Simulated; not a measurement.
Reactions of CH₇FGeSi (`[CH3][GeH]([F])[SiH3]`).

Program: an electronic-structure code. Geometries: PBE0-D4/def2-TZVP. ΔE: electronic, gas phase. CBS: MP2 limit from def2 TZ/QZ plus the TZ coupled-cluster correction, frozen cores. This one scheme is used for every species. DFT in def2-TZVPP. B3LYP here is the variant with VWN-RPA as its local correlation; programs differ in this. Elements past krypton have def2 core potentials. For Ge, Se, Sn outer-core shells are correlated without core-valence functions, which leaves a few kJ/mol of doubt a bond. Scalar relativity is left out up to krypton. One conformer a species, not always the lowest. Close contacts that the SMILES don't draw, and that count in the energies: S···B 2.17 Å in `BC=S`; S···B 2.10 Å in `BC([SiH3])=S`.

| reaction | r2SCAN-D4 (kcal/mol) | CCSD/CBS(def2) (kcal/mol) | B3LYP-D4 (kcal/mol) | CCSD(T)/CBS(def2) (kcal/mol) |
| --- | --- | --- | --- | --- |
| `[CH3][GeH]([F])[SiH3]` + `FC[SiH](F)Cl` → `[CH3][GeH]([SiH3])[Cl]` + `FC[SiH](F)F` | -14.9 | -16.4 | -15.5 | -16.2 |
| `[CH3][GeH]([F])[SiH3]` + `C=C[Si](N)(O)Cl` → `C=C[Si](N)(Cl)O[SiH3]` + `[CH3][GeH2][F]` | -21.2 | -23.6 | -22.8 | -22.8 |
| `[CH3][GeH]([F])[SiH3]` + `BC=S` → `BC([SiH3])=S` + `[CH3][GeH2][F]` | 0.4 | -0.2 | 0.4 | -0.4 |
| `[CH3][GeH]([F])[SiH3]` + `CO[SiH2]F` → `F[SiH2]OC[SiH3]` + `[CH3][GeH2][F]` | 8.3 | 7.3 | 7.9 | 7.5 |
| `[CH3][GeH]([F])[SiH3]` + `F[CH]([AlH2])[SiH3]` → `[F][GeH]([AlH2])[SiH3]` + `CC(F)[SiH3]` | -2.8 | -2.6 | -2.9 | -2.3 |
| `[CH3][GeH]([F])[SiH3]` + `O[SiH2][NH][AlH2]` → `[OH][GeH]([F])[SiH3]` + `C[SiH2][NH][AlH2]` | 13.0 | 14.3 | 13.0 | 14.0 |
| `[CH3][GeH]([F])[SiH3]` + `C#[C][GeH3]` → `C#[C][GeH]([CH3])[F]` + `[SiH3][GeH3]` | -3.1 | -3.0 | -2.6 | -3.0 |
| `[CH3][GeH]([F])[SiH3]` + `CO[Si@@H](N)[Si@@H](N)OC` → `C[O][GeH]([CH3])[SiH3]` + `CO[Si@@H](N)[Si@H](N)F` | -4.6 | -5.6 | -4.4 | -5.7 |
| `[CH3][GeH]([F])[SiH3]` + `CCO` → `CC[O][GeH]([CH3])[F]` + SiH₄ | -9.4 | -10.3 | -9.7 | -10.3 |
| `[CH3][GeH]([F])[SiH3]` + `[SH][SnH2][SeH]` → `[CH3][GeH]([F])[SeH]` + `[SiH3][SnH2][SH]` | -0.9 | -0.5 | -0.5 | -0.5 |

Largest T1 diagnostic: 0.021, for `BC=S`.

Wall times of runs on species here (5 to 20 atoms): PBE0-D4/def2-TZVPP single point (29 runs), 0.45 to 15 s each on 2 to 4 threads, plus one NVIDIA H100 GPU for 5 of the runs; PBE0-D4/def2-TZVP vibrational analysis (21 runs), 9 s to 5.4 min each on 2 to 4 threads, plus one NVIDIA H100 GPU for 2 of the runs. They ran on various AMD EPYC, Arm Neoverse and Intel Xeon processors (where recorded). Some hosts and some GPUs were shared, so the times are rough. The program was a development build.
